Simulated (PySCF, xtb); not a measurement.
Al(H)2(F)(OMe2) (C2H8AlFO), SMILES COC.[F][AlH2] (of its parts, which are bonded in the computed structure), neutral, multiplicity 1.

Harmonic wavenumbers (cm⁻¹) from GFN2-xTB in xtb at its own minimum, in rising order: 77, 133, 154, 191, 223, 269, 290, 449, 453, 484, 683, 732, 839, 943, 1064, 1117, 1133, 1151, 1220, 1394, 1404, 1448, 1455, 1467, 1476, 1738, 1774, 2958, 2960, 2966, 2967, 3020, 3036.

**Question.** What does PBE-D3(BJ)/def2-SVP run with PySCF give at its own minimum? (An estimate is asked for; the answer gives what the named calculation found.)

**Answer.** 51, 83, 172, 205, 224, 251, 305, 458, 470, 558, 699, 737, 798, 913, 1076, 1118, 1145, 1156, 1233, 1386, 1405, 1408, 1413, 1428, 1440, 1845, 1861, 2955, 2959, 3048, 3054, 3094, 3115. Paired by order, the mean absolute difference is 32 cm⁻¹ and the zero-point energies are 59.6 and 60.1 kcal/mol.
